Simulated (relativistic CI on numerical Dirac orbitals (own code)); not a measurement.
## Forbidden transitions in Fl77+

Method of calculation: Dirac-Coulomb-Breit CI, orbitals from a KLI potential per configuration, model QED, unscaled Slater integrals (own radial code, finite nucleus).

Configuration list (outside the closed core [Ar] 3d10): 4s2 4p6 4d, 4s2 4p6 4f, 4s2 4p5 4d2, 4s2 4p5 4d 4f, 4s 4p6 4d2, 4s 4p6 4d 4f, 4s2 4p6 5s, 4s2 4p6 5p, 4s2 4p5 4d 5s, 4s2 4p6 5d, 4s2 4p6 5f, 4s2 4p6 5g, 4s2 4p5 4d 5p, 4s 4p6 4f 5s, 4p6 4d2 4f, 4s2 4p6 6s, 4s2 4p5 4d 5d, 4p6 4d3, 4p5 4d4, 4p5 4d3 4f, 4p6 4d 4f2, 4p6 4f3, 4p5 4d2 4f2, 4p5 4d 4f3, 4p6 4f2 5s, 4s 4p6 4f2, 4s 4p5 4f3, 4s 4p6 4f 5p, 4s 4p5 4f2 5p, 4p6 4f2 5p. Double excitations out of closed p, d and f shells are left out; levels of such configurations are missing from the list, as are those of other unlisted configurations, and high levels can miss mixing partners. These lack a partner that the ground configuration has and come out too high: 4s2 4p5 4d 5s, 4s2 4p5 4d 5p, 4s2 4p5 4d 5d, 4s2 4p6 5d, 4s2 4p6 5f.

```tsv
λ vac (nm)	Lower	Upper	Type	A (s⁻¹)	log gf
0.74108	4s2 4p5 4d2 4D°_3/2 [3]	4s2 4p5 4d 5s 2F°_7/2 [159]	E2	3.74e+09	-3.61
0.74413	4s2 4p6 4d 2D_3/2 [1]	4s2 4p6 5s 2S_1/2 [122]	E2	3.72e+10	-3.21
0.74432	4s2 4p5 4d2 4F°_5/2 [5]	4s2 4p5 4d 5s 2F°_7/2 [159]	E2	9.02e+09	-3.22
0.74487	4s2 4p5 4d2 2G°_7/2 [6]	4s2 4p5 4d 5s 2F°_7/2 [159]	E2	1.62e+10	-2.97
0.75273	4s2 4p5 4d2 2P°_3/2 [7]	4s2 4p5 4d 5s 2F°_7/2 [159]	E2	5.37e+09	-3.44
0.82939	4s2 4p5 4d2 4G°_9/2 [9]	4s2 4p5 4d 5s 2F°_7/2 [159]	E2	6.58e+09	-3.26
0.83363	4s2 4p6 4d 2D_5/2 [2]	4s2 4p6 5s 2S_1/2 [122]	E2	4.25e+10	-3.05
0.83406	4s2 4p5 4d2 2H°_11/2 [13]	4s2 4p5 4d 5s 2F°_7/2 [159]	E2	2.03e+10	-2.77
0.83474	4s2 4p5 4d2 2G°_7/2 [14]	4s2 4p5 4d 5s 2F°_7/2 [159]	E2	5.04e+09	-3.38
0.84248	4s2 4p5 4d2 2G°_9/2 [19]	4s2 4p5 4d 5s 2F°_7/2 [159]	E2	5.04e+09	-3.37
1.1883	4s2 4p5 4d 4f 4I_15/2 [82]	4s2 4p5 4d 4f 2I_13/2 [185]	M1	4.77e+09	-2.85
1.1921	4s2 4p5 4d2 4G°_11/2 [25]	4s2 4p5 4d2 2G°_9/2 [124]	M1	5.01e+09	-2.97
1.1999	4s2 4p5 4d2 4G°_11/2 [25]	4s2 4p5 4d2 4D°_7/2 [123]	E2	2.46e+09	-3.37
1.2000	4s2 4p5 4d2 2H°_11/2 [13]	4s2 4p5 4d2 2H°_9/2 [115]	M1	4.95e+09	-2.97
1.2020	4s2 4p5 4d2 2F°_7/2 [28]	4s2 4p5 4d2 2F°_5/2 [126]	M1	5.30e+09	-3.16
1.2026	4s2 4p5 4d2 4F°_9/2 [27]	4s2 4p5 4d2 2G°_9/2 [124]	M1	2.45e+09	-3.28
1.2029	4s2 4p5 4d2 4G°_9/2 [9]	4s2 4p5 4d2 4G°_7/2 [111]	M1	4.03e+09	-3.16
1.2124	4s2 4p5 4d 4f 2I_11/2 [35]	4s2 4p5 4d 4f 4I_9/2 [137]	M1	4.88e+09	-2.97
1.2175	4s2 4p5 4d2 2G°_9/2 [19]	4s2 4p5 4d2 2H°_9/2 [115]	M1	2.34e+09	-3.28
1.2441	4s2 4p5 4d2 2F°_7/2 [31]	4s2 4p5 4d2 4D°_7/2 [123]	M1	2.83e+09	-3.28
```

Terms are leading LS components. Brackets give the number of a level in order of energy, since labels repeat. The list gives strong lines, with weight on those to low levels, among the lowest 400 of 8273 levels, so that lines to higher ones, which can be the strongest, are missing. Levels whose partners in the same complex of configurations lie outside the list can be far off, and so can their lines. Rates are taken at the computed energies, electric ones in the length gauge.

At this charge energies of transitions that change n are usually good to better than 1 %, and those within a shell (Δn = 0) to a few per cent.

LS names give the leading component of a level, which can be under half, so a name can repeat, a term be missing and a line seem to break the LS rules.

Time and hardware: the run behind this took 13 s of wall time on one thread of Arm Neoverse V2. The host was shared with other jobs, which can slow a run.
